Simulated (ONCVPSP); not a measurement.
**berkelium (Bk), ONCV: configuration errors across variants**

```
Element                 : Bk (Z = 97)
Generator               : ONCVPSP 4.0.1
Type                    : optimised norm-conserving Vanderbilt (ONCV)
Functional              : LDA (Perdew-Wang 92)
Relativity              : scalar-relativistic
Frozen core             : [Xe] 4f14 5d10
Valence charge          : 19
Reference configuration : 5f8 6s2 6p6 6d1 7s2
Partial waves           : 6s+7s: rc 2.10 bohr, ncon 4, nbas 8, qcut 7.1 1/bohr, 2 projectors; 6p: rc 1.55 bohr, ncon 4, nbas 8, qcut 4.2 1/bohr, 1 projector; 6d: rc 2.85 bohr, ncon 4, nbas 9, qcut 3.9 1/bohr, 2 projectors, debl 2.2 Ha; 5f: rc 1.20 bohr, ncon 3, nbas 8, qcut 11.5 1/bohr, local
Local potential         : the f channel
Core correction         : Teter function, parameters optimised by the program
```

All-electron excitation energies from the reference (eV): (1) 5f9 6s2 6p6 6d0 7s2 -4.170; (2) 5f9 6s2 6p6 6d0 7s1 2.613; (3) 5f9 6s2 6p6 6d0 7s0 15.050; (4) 5f9 6s2 6p6 6d1 7s1 -1.096.

A true bound ghost makes a file unfit for plane-wave use even where its test errors are small: the radial tests pick states by their node count and pass the ghost by.

Errors AE − PS in meV (a dash: test not solved or not reliable):

| change | (1) | (2) | (3) | (4) | bound ghosts | GHOST(+) flags above zero |
| --- | --- | --- | --- | --- | --- | --- |
| base | -108 | -114 | -121 | -85 | s, p | d |
| f: qcut 6.8 | -59 | -60 | -61 | -41 | s, p | d |
| f: qcut 8.7 | -108 | -113 | -118 | -85 | s, p | d |
| f: qcut 10.3 | -111 | -117 | -124 | -88 | s, p | d |
| f: qcut 12 | -107 | -113 | -121 | -84 | s, p | d |
| f: qcut 15.1 | -101 | -107 | -116 | -79 | s, p | d |
| f: qcut 17.2 | -100 | -106 | -114 | -78 | s, p | d |

Problem. Give the same row for: f: qcut 13.6.

Solution. -103, -110, -118, -81; bound ghosts: s, p; GHOST(+) flags above zero: d.

Cost: 8 timed runs behind this needed 7.2 to 8 s of wall time each (median 7.8 s), on one thread (processor not recorded).
